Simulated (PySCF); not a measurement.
Job file and geometry (Å, from PBE0-D3(BJ)/def2-SVP) of an NMR shielding run on SMILES O=C[c-]12->[Hf+]345([Cl])([Cl])([Cl])<-[cH]([cH]->3[cH]->41)[cH]->52, C6H5Cl3HfO, GIAO B3LYP/pcSseg-1 Hf:def2-TZVP NMR shielding, core potentials past Kr, else non-relativistic, gas phase (PySCF 2.14.0, density-fitted response routines); density fitting, a coarse starting grid and PySCF grid level 2 are the driver's defaults:

```
$ OMP_NUM_THREADS=1 python probes_run.py task.json out

{"job": {"kind": "nmr", "xc": "B3LYP", "basis": {"default": "pcSseg-1", "Hf": "def2-TZVP"}, "pop": false}, "charge": 0, "multiplicity": 1}
Hf     0.492476    -0.009952    -1.450596
C     -0.807199    -0.004624     0.683186
C     -2.282167    -0.042171     0.632336
O     -2.920595    -1.062132     0.657084
C      0.045152    -1.145038     0.739791
C      1.374382    -0.685609     0.794482
C      1.356482     0.739653     0.781848
C      0.013787     1.159481     0.720699
H     -2.775179     0.959987     0.580656
H     -0.300232    -2.177719     0.725521
H      2.268839    -1.307790     0.820937
H      2.232241     1.388111     0.797908
H     -0.343919     2.188082     0.687936
Cl     2.707059    -0.014550    -2.234796
Cl    -0.553880     1.850330    -2.437866
Cl    -0.541595    -1.869987    -2.432707
```

Question: What does the program print?

Answer: 
```
coarse grid: 76408 points
cycle   1  E = -1735.5016621588  dE = -1.710e+01  |g| = 1.015e+00  |ddm| = 6.842e+00
cycle   2  E = -1734.9511171953  dE =  5.505e-01  |g| = 1.904e+00  |ddm| = 3.706e+00
cycle   3  E = -1735.7171275042  dE = -7.660e-01  |g| = 3.396e-01  |ddm| = 2.865e+00
cycle   4  E = -1735.7383281493  dE = -2.120e-02  |g| = 1.399e-01  |ddm| = 5.027e-01
cycle   5  E = -1735.7417061748  dE = -3.378e-03  |g| = 7.712e-02  |ddm| = 2.157e-01
cycle   6  E = -1735.7432069552  dE = -1.501e-03  |g| = 8.573e-03  |ddm| = 7.543e-02
cycle   7  E = -1735.7432180682  dE = -1.111e-05  |g| = 4.852e-03  |ddm| = 9.916e-03
cycle   8  E = -1735.7432237989  dE = -5.731e-06  |g| = 9.721e-04  |ddm| = 5.303e-03
final grid: 155928 points
cycle   9  E = -1735.7430670933  dE =  6.725e-08  |g| = 1.852e-03  |ddm| = 6.464e-03
cycle  10  E = -1735.7430651242  dE =  1.969e-06  |g| = 3.638e-03  |ddm| = 5.592e-03
cycle  11  E = -1735.7430678089  dE = -2.685e-06  |g| = 3.284e-04  |ddm| = 3.703e-03
cycle  12  E = -1735.7430678337  dE = -2.484e-08  |g| = 6.525e-05  |ddm| = 3.659e-04
cycle  13  E = -1735.7430678347  dE = -9.068e-10  |g| = 1.503e-05  |ddm| = 8.236e-05
converged SCF energy = -1735.7430678347

GIAO shielding tensors (ppm)
atom      isotropic    diamagn.    paramagn.     s11        s22        s33       span
  0 Hf         nan         nan         nan        nan        nan        nan        nan
  1 C       47.997     261.710    -213.713     -0.638     12.913    131.717    132.355
  2 C       -7.140     241.688    -248.828   -100.897     -6.871     86.348    187.244
  3 O     -355.570     398.981    -754.552   -998.910   -437.561    369.761   1368.671
  4 C       57.984     248.995    -191.010    -14.537     26.314    162.176    176.713
  5 C       56.824     253.367    -196.543    -13.182     31.082    152.574    165.756
  6 C       57.946     253.119    -195.173     -8.968     30.868    151.939    160.906
  7 C       54.407     249.197    -194.790    -11.498     17.539    157.179    168.677
  8 H       21.383      27.681      -6.298     18.838     20.823     24.487      5.649
  9 H       24.005      32.672      -8.667     22.430     23.517     26.069      3.638
 10 H       24.777      31.337      -6.560     22.888     24.684     26.760      3.872
 11 H       24.868      31.230      -6.362     22.977     24.635     26.993      4.016
 12 H       24.408      32.640      -8.233     22.891     24.386     25.946      3.054
 13 Cl     507.800    1149.494    -641.694    127.766    519.516    876.118    748.352
 14 Cl     537.076    1150.077    -613.002    145.413    582.173    883.641    738.228
 15 Cl     508.642    1150.138    -641.496    111.579    518.523    895.825    784.247
```

Question: Turn these shieldings into chemical shifts. Shifts are taken against calculated references (same method and geometry level): 13C (σref 179.24) and 1H (σref 31.38) against TMS; H2O for 17O (σref 334.04); 35Cl (σref 930.46) vs HCl.

Answer: Averaging equivalent atoms: C 2: 186.4; C 1: 131.2; C 4/7: 123.0; C 5/6: 121.8; O 3: 689.6; H 8: 10.00; H 9/12: 7.18; H 10/11: 6.56; Cl 13/14/15: 413 ppm. No reference was computed at this level for Hf. Unscaled 17O shifts of doubly bonded oxygen tend to come out too high, by tens of ppm or more. Experimental scales use liquid or dissolved standards, which lie at an offset from isolated H2O (liquid H2O: subtract about 36 ppm).

Hf is described by an effective core potential, so it has no shielding of its own here; spin–orbit effects on the atoms bonded to it, which can be large, are absent, and the values of these neighbours are rough. The averaged Cl atoms aren't alike in the static structure (σ from 508 to 537 ppm); the average presumes fast exchange among these sites.

Size and cost of the density-fitted run: 256 basis functions, 2.6 min wall time on 1 thread of an Intel Xeon, shared host; peak memory 1.4 GiB.
